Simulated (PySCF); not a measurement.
Compound: (H2Ga-mu-CCH)2, C4H6Ga2.
Cartesian coordinates in Å at the PBE0-D3(BJ)/def2-SVP level; atoms count from 1:
```
atom  x, y, z in Å
Ga1   -1.054   -0.063   -0.913
H2    -1.774    1.299   -1.153
H3    -1.295   -1.472   -1.535
C4     1.021    0.327   -1.131
C5     1.729    0.566   -2.105
Ga6    1.102    0.059    0.947
H7     1.346    1.465    1.577
H8     1.838   -1.294    1.196
C9    -0.960   -0.334    1.175
C10   -1.746   -0.594    2.080
H11    2.346    0.780   -2.962
H12   -2.437   -0.822    2.875
```

The closed-shell ground state was solved at several levels (PySCF, density fitting, gas phase). Relativistic effects, spin–orbit coupling among them, are left out although an element past zinc is present.

```json
{"level": "wB97X-D/def2-SVPD", "basis functions": "204", "HOMO (eV)": "-9.73", "LUMO (eV)": "-0.03", "gap (eV)": "9.70", "dipole (D)": "0.26"}
{"level": "PBE/pcJ-1 (pcSseg-1 on Ga)", "basis functions": "250", "HOMO (eV)": "-6.72", "LUMO (eV)": "-2.53", "gap (eV)": "4.19", "dipole (D)": "0.25"}
{"level": "PBE0/pcSseg-1 (pcSseg-2 on Ga)", "basis functions": "224", "HOMO (eV)": "-7.87", "LUMO (eV)": "-1.65", "gap (eV)": "6.22", "dipole (D)": "0.26"}
{"level": "B3LYP/pcSseg-1 (pcSseg-2 on Ga)", "basis functions": "224", "HOMO (eV)": "-7.66", "LUMO (eV)": "-1.87", "gap (eV)": "5.79", "dipole (D)": "0.26"}
```

Question: What might PBE/pcSseg-1 (pcSseg-2 on Ga) (224 basis functions) give for the same quantities?

Answer: HOMO -6.69 eV, LUMO -2.52 eV, gap 4.17 eV, dipole 0.24 D.

Question: Over all these levels, which gives the widest orbital gap and which the narrowest?

Answer: wB97X-D/def2-SVPD (range-separated hybrid) has the widest, 9.70 eV, and PBE/pcSseg-1 (pcSseg-2 on Ga) (GGA) the narrowest, 4.17 eV. Functional and basis both differ between the two, so the spread mixes both effects.

Question: In the pcSseg-1 (pcSseg-2 on Ga) basis, how does the gap go with the fixed share of exact exchange?

Answer: PBE (0 %) 4.17 eV; B3LYP (20 %) 5.79 eV; PBE0 (25 %) 6.22 eV. Each rise in the share widens the gap here.

Question: How far do the dipole and the HOMO energy spread over the levels?

Answer: The dipole runs from 0.24 to 0.26 D (mean 0.26 D) and the HOMO from -9.73 to -6.69 eV.

One conformer stands for the species.

Wall times with 12 atoms in the input: B3LYP/pcSseg-1 Ga:pcSseg-2 NMR shielding, 41 s; PBE/pcJ-1 Ga:pcSseg-1 indirect spin-spin coupling, 46 s; PBE/pcSseg-1 Ga:pcSseg-2 NMR shielding, 53 s; PBE0/pcSseg-1 Ga:pcSseg-2 NMR shielding, 62 s; TDDFT wB97X-D/def2-SVPD, 4.4 min. They ran on one thread of Arm Neoverse V1. Each time covers all that its run computed. The hosts were shared, so the times are rough.
